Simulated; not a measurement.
A nucleus of charge 39.5 with 38 electrons, 38 electrons, occupied as [Kr] 5s2. Method: scalar-relativistic Kohn-Sham, LDA (Slater exchange, Perdew-Wang correlation), spin-polarised, spherical densities, finite nucleus; Fermi nuclear charge, rms radius 4.243 fm; computed with a radial shooting solver on a logarithmic mesh with Libxc functionals.

Unscreened Slater integrals over Kohn-Sham orbitals (eV). They are taken over the spin-up orbitals.

F0(5s,5s): 7.6601
F0(5s,4p): 9.5106
G1(5s,4p): 0.77756
F0(5s,4s): 9.6428
G0(5s,4s): 0.49343
F0(5s,3d): 10.343
G2(5s,3d): 0.27007
F0(4p,4p): 17.710
F2(4p,4p): 9.3093
F0(4p,4s): 18.684
G1(4p,4s): 12.618
F0(4p,3d): 22.986
F2(4p,3d): 5.1939
G1(4p,3d): 1.6937
G3(4p,3d): 1.6173
F0(4s,4s): 19.862
F0(4s,3d): 25.319
G2(4s,3d): 2.1206
F0(3d,3d): 53.625
F2(3d,3d): 26.175
F4(3d,3d): 16.575

The run behind this took 0.18 s on one thread (processor not recorded).
